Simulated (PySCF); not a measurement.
# Computed structure and properties of La(CN)3

System: La(CN)3 (singlet); start: displaced along the imaginary mode (C3v). Method: PySCF 2.14.0, RKS BP86, La lcecp-1-SVP with ECP46, C def2-SVP, N def2-SVP; non-relativistic Hamiltonian with scalar-relativistic core potentials where named; density fitting; no spin-orbit coupling.

Input of the relaxation:

```python
mol = gto.M(atom='''
La     0.00000    -0.00000    -0.12295
C      2.48276     0.00000     0.25000
N      3.66474     0.00000     0.19229
C     -1.24138     2.15013     0.25000
N     -1.83237     3.17376     0.19229
C     -1.24138    -2.15013     0.25000
N     -1.83237    -3.17376     0.19229''',
    basis={'La': 'lcecp-1-SVP', 'C': 'def2-SVP', 'N': 'def2-SVP'},
    ecp={'La': 'lcecp-1-SVP'},
    charge=0, spin=0)
mf = dft.RKS(mol, xc='B88,P86')
mf.grids.atom_grid = (50, 194)  # f atoms: unpruned, at least (60, 302)
mf = mf.density_fit()  # fitting sets: La AutoAux, C def2-universal-JKFIT, N def2-universal-JKFIT
mf.conv_tol = 1e-08; mf.max_cycle = 55
mf.kernel(dm0)  # dm0: converged density of the start geometry
# quasi-Newton relaxation in Cartesian coordinates to a largest gradient under 0.00045 Eh/bohr, steps kept in the point group
```

Run from Python with OMP_NUM_THREADS=2; the lines above give its settings. Where DIIS fails, smearing, a level shift and second-order steps follow.
It took 43 s on 2 threads of AMD EPYC 9R45 96-Core Processor (Zen 5), on a shared host, from the converged density of the start.

Course of the relaxation:

| step | energy above end (eV) | largest force component within the symmetry (eV/Å) |
| --- | --- | --- |
| 0 | 0.0290 | 0.174 |
| 1 | 0.0164 | 0.198 |
| 2 | 0.0083 | 0.317 |
| 3 | 0.0059 | 0.062 |
| 4 | 0.0035 | 0.019 |
| 5 | 0.0035 | 0.261 |
| 6 | 0.0024 | 0.023 |
| 7 | 0.0021 | 0.026 |
| 8 | 0.0013 | 0.160 |
| 9 | 0.0008 | 0.051 |
| 10 | 0.0001 | 0.011 |
| 11 | 0.0000 | 0.027 |
| 12 | 0.0000 | 0.007 |

Relaxed geometry (C3v):

```xyz
7

La    0.0000    0.0000   -0.3825
C     2.4089    0.0000    0.1802
N     3.5788    0.0000    0.3486
C    -1.2045    2.0862    0.1802
N    -1.7894    3.0993    0.3486
C    -1.2045   -2.0862    0.1802
N    -1.7894   -3.0993    0.3486
```

| contact | Å |
| --- | --- |
| La1–C2 (CN) | 2.474 |
| La1–C4 (CN) | 2.474 |
| La1–C6 (CN) | 2.474 |

On the finer grid (75, 302):

```
HOMO                                                          : -8.05 eV
LUMO                                                          : -4.20 eV
Dipole about the centre of mass                               : 4.88 D
Set of Mulliken populations of La1 outside the core potential : s 2.23, p 6.18, d 1.27, f 0.04
D3(BJ) dispersion energy (not in the energies)                : -0.350 eV
```

| atom | Mulliken (e) | Löwdin (e) | spin (e) |
| --- | --- | --- | --- |
| La1 | 1.28 | 0.88 | 0.00 |
| C2 | -0.36 | -0.28 | 0.00 |
| N3 | -0.07 | -0.02 | 0.00 |
| C4 | -0.36 | -0.28 | 0.00 |
| N5 | -0.07 | -0.02 | 0.00 |
| C6 | -0.36 | -0.28 | 0.00 |
| N7 | -0.07 | -0.02 | 0.00 |

The large-core potential holds the 4f shell empty.

On the grid (50, 194), as all that follows. Harmonic modes: a minimum within the noise of the softest modes; lowest 35 cm⁻¹ (negative: unstable), highest 2156 cm⁻¹, zero-point energy 0.527 eV.

Taking off one CN (charge -1, singlet; the rest: singlet) in vacuum, both parts rigid, costs 8.32 eV; the small basis without counterpoise inflates it. Most of it is the attraction of opposite charges; other ways to part are cheaper, and one spin state was tried for the rest.

Rigid scan of CN along the line from its metal:

```tsv
distance to C2 (Å)	energy (eV)
2.17	0.597
2.27	0.235
2.37	0.052
2.47	0.000
2.57	0.042
2.67	0.149
2.87	0.485
3.17	1.110
3.57	1.924
4.07	2.741
```

One start shape was tried, so this needn't be the lowest isomer.
